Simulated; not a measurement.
Reactions of `[NH2][Ta]([NH2])(=[O])[Cl]`.

Program: an electronic-structure code. Geometries: PBE0-D4/def2-TZVP. ΔE: electronic, gas phase. CBS: MP2 limit from def2 TZ/QZ plus the TZ coupled-cluster correction, frozen cores. Functionals use def2-TZVPP. def2 core potentials past Kr. For Ta, Zr outer-core shells are correlated without core-valence functions, which leaves a few kJ/mol of doubt a bond. One conformer a species, not always the lowest. Close contacts that the SMILES don't draw, and that count in the energies: O···B 1.68 Å in `BCO`.

| reaction | CCSD(T)/CBS(def2) (eV) |
| --- | --- |
| `[NH2][Ta]([NH2])(=[O])[Cl]` + `C[SiH2][SiH](F)[SiH3]` → `[CH3][Ta]([NH2])(=[O])[Cl]` + `N[SiH2][SiH](F)[SiH3]` | 0.63 |
| `[NH2][Ta]([NH2])(=[O])[Cl]` + `[CH3][Zr]([NH2])([F])[F]` → `[CH3][Ta]([NH2])(=[O])[Cl]` + `[NH2][Zr]([NH2])([F])[F]` | -0.01 |
| `[NH2][Ta]([NH2])(=[O])[Cl]` + `BCO` → `[NH2][Ta]([NH2])(=[O])[OH]` + `BCCl` | ? |
| `[NH2][Ta]([NH2])(=[O])[Cl]` + `C[SiH2][SiH](F)Cl` → `[NH2][Ta]([NH2])(=[O])[F]` + `C[SiH2][SiH](Cl)Cl` | 0.36 |

Problem. Fill in the missing values. (Estimate.)

Solution. The calculation gave: `[NH2][Ta]([NH2])(=[O])[Cl]` + `BCO` → `[NH2][Ta]([NH2])(=[O])[OH]` + `BCCl`: +0.06 eV.

Largest T1 diagnostic: 0.020, for `[NH2][Ta]([NH2])(=[O])[F]`.

Wall-clock times of runs on species here: CCSD(T)/def2-TZVPP single point (12 runs), 3.6 s to 8.8 min each. They ran on 2 to 4 threads of various AMD EPYC and Arm Neoverse processors (where recorded), plus one NVIDIA H100 GPU for one of the runs. Some shared hosts and GPUs; development build.
